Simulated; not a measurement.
Lr, configuration [Rn] 5f14 6d2 7p1 (not the ground configuration). Method: scalar-relativistic Kohn-Sham, PBE, spin-polarised, spherical densities, point nucleus; open shells are filled with parallel spins first (spin-orbit coupling, left out, can overturn this in heavy ions); computed with a radial shooting solver on a logarithmic mesh with Libxc functionals.

Normalised radial functions P(r) = r R(r), r in bohr:

r	6s down	6p down	7p up
0.001843	0.1351	0.0091	0.0021
0.002579	0.1503	0.0151	0.0035
0.003609	0.1581	0.0249	0.0058
0.005011	0.1517	0.0399	0.0093
0.007011	0.1221	0.0629	0.0147
0.009733	0.0621	0.0944	0.0221
0.01362	-0.0330	0.1340	0.0313
0.01891	-0.1424	0.1705	0.0399
0.02646	-0.2231	0.1820	0.0426
0.03702	-0.1944	0.1309	0.0306
0.05139	-0.0117	-0.0036	-0.0009
0.07192	0.2454	-0.1823	-0.0427
0.09984	0.2977	-0.2434	-0.0568
0.1397	-0.0479	-0.0347	-0.0079
0.1955	-0.4292	0.2933	0.0687
0.2714	-0.1684	0.2564	0.0591
0.3798	0.5174	-0.2500	-0.0598
0.5272	0.4432	-0.4905	-0.1122
0.7377	-0.5272	0.0545	0.0224
1.032	-1.1201	0.7829	0.1821
1.433	-0.8451	0.9432	0.1574
2.005	-0.3279	0.6070	-0.0568
2.784	-0.0681	0.2393	-0.3121
3.895	-0.0061	0.0530	-0.4743
5.407	-0.0002	0.0059	-0.4467
7.567	0.0000	0.0002	-0.2726
10.59	0.0000	0.0000	-0.1075
14.7	0.0000	0.0000	-0.0244

6s down: eigenvalue -71.797 eV, 5 radial nodes at r = 0.0123, 0.0522, 0.135, 0.294, 0.624 bohr, <r> = 1.17 bohr, 90 % of the charge inside 1.66 bohr. 6p down: eigenvalue -30.437 eV, 4 radial nodes at r = 0.0510, 0.145, 0.327, 0.721 bohr, <r> = 1.51 bohr, 90 % of the charge inside 2.19 bohr. 7p up: eigenvalue -2.122 eV, 5 radial nodes at r = 0.0510, 0.144, 0.326, 0.709, 1.86 bohr, <r> = 5.26 bohr, 90 % of the charge inside 7.88 bohr.

Time and hardware: the calculation behind this took 0.67 s (wall time) on one thread (processor not recorded).
